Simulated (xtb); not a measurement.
xtb input (GFN1-xTB):

```bash
xtb mol.xyz --gfn 1 --sp --chrg 0 --uhf 1
```
mol.xyz:
```
9

C      1.74811864    -0.38539365    -0.51119614
C      0.80211667     0.14908907     0.20962455
C     -0.58517617     0.47065927    -0.28407148
O     -1.58291502    -0.21187528     0.46948615
H      2.77260783    -0.70237133    -0.40038184
H      0.97921402     0.37128839     1.26660763
H     -0.66322225     0.24594149    -1.35188006
H     -0.79311591     1.53284419    -0.14323055
H     -1.42251833    -1.15882855     0.38685415
```

End of the output:

```
         :::::::::::::::::::::::::::::::::::::::::::::::::::::
         ::                     SUMMARY                     ::
         :::::::::::::::::::::::::::::::::::::::::::::::::::::
         :: total energy             -13.595653617248 Eh    ::
         :: gradient norm              0.027284982757 Eh/a0 ::
         :: HOMO-LUMO gap              3.288420472294 eV    ::
         ::.................................................::
         :: SCC energy               -13.755652976632 Eh    ::
         :: -> electrostatic           0.044740884416 Eh    ::
         :: repulsion energy           0.162177233669 Eh    ::
         :: dispersion energy         -0.002177874285 Eh    ::
         :: halogen bond corr.         0.000000000000 Eh    ::
         :: add. restraining           0.000000000000 Eh    ::
         :: total charge              -0.000000000000 e     ::
         :::::::::::::::::::::::::::::::::::::::::::::::::::::

           -------------------------------------------------
          |                Property Printout                |
           -------------------------------------------------

    * Orbital Energies and Occupations

         #    Occupation            Energy/Eh            Energy/eV
      -------------------------------------------------------------
         1        2.0000           -0.7757112             -21.1082
         2        2.0000           -0.6673310             -18.1590
         3        2.0000           -0.6442130             -17.5299
         4        2.0000           -0.6072872             -16.5251
         5        2.0000           -0.5955314             -16.2052
         6        2.0000           -0.5705274             -15.5248
         7        2.0000           -0.5482872             -14.9197
         8        2.0000           -0.5428787             -14.7725
         9        2.0000           -0.4913793             -13.3711
        10        2.0000           -0.4682561             -12.7419
        11        2.0000           -0.4487366             -12.2107
        12        1.0000           -0.3634238              -9.8893 (HOMO)
        13                         -0.2425765              -6.6008 (LUMO)
        14                         -0.1172319              -3.1900
        15                         -0.1068619              -2.9079
        16                         -0.0988408              -2.6896
Note: The following floating-point exceptions are signalling: IEEE_DENORMAL
normal termination of xtb
        17                         -0.0904564              -2.4614
        18                         -0.0640845              -1.7438
        19                          0.0908648               2.4726
        20                          0.1152242               3.1354
        21                          0.2228509               6.0641
        22                          0.3087677               8.4020
        23                          0.3422024               9.3118
       ...                                ...                  ...
        26                          0.7095353              19.3074
      -------------------------------------------------------------
                  HL-Gap            0.1208472 Eh            3.2884 eV
             Fermi-level           -0.3545402 Eh           -9.6475 eV

  Mulliken/CM5 charges         n(s)   n(p)   n(d)
     1C    -0.10396 -0.15863   1.168  2.936  0.000
     2C    -0.04487 -0.10140   1.071  2.974  0.000
     3C     0.20357  0.12134   0.989  2.808  0.000
     4O    -0.56123 -0.77474   1.696  4.866  0.000
     5H     0.04878  0.10095   0.951  0.000  0.000
     6H     0.06393  0.12035   0.936  0.000  0.000
     7H     0.01698  0.07904   0.983  0.000  0.000
     8H     0.03903  0.10285   0.961  0.000  0.000
     9H     0.33776  0.51024   0.662  0.000  0.000

Wiberg/Mayer (AO) data.
largest (>0.10) Wiberg bond orders for each atom

 ---------------------------------------------------------------------------
     #   Z sym  total        # sym  WBO       # sym  WBO       # sym  WBO
 ---------------------------------------------------------------------------
     1   6 C    3.257 --     2 C    2.091     5 H    0.991
     2   6 C    3.992 --     1 C    2.091     3 C    0.970     6 H    0.903
     3   6 C    3.922 --     7 H    0.974     2 C    0.970     8 H    0.968
                             4 O    0.956
     4   8 O    1.920 --     3 C    0.956     9 H    0.883
     5   1 H    1.008 --     1 C    0.991
     6   1 H    0.995 --     2 C    0.903
     7   1 H    1.017 --     3 C    0.974
     8   1 H    1.019 --     3 C    0.968
     9   1 H    0.899 --     4 O    0.883
 ---------------------------------------------------------------------------

Topologies differ in total number of bonds
Writing topology from bond orders to xtbtopo.mol

 dipole moment from electron density (au)
     X       Y       Z
   0.6094  -0.3629  -0.1384  total (Debye):    1.837

           -------------------------------------------------
          | TOTAL ENERGY              -13.595653617248 Eh   |
          | GRADIENT NORM               0.027284982757 Eh/α |
          | HOMO-LUMO GAP               3.288420472294 eV   |
           -------------------------------------------------

------------------------------------------------------------------------
------------------------------------------------------------------------
 total:
 SCF:
```
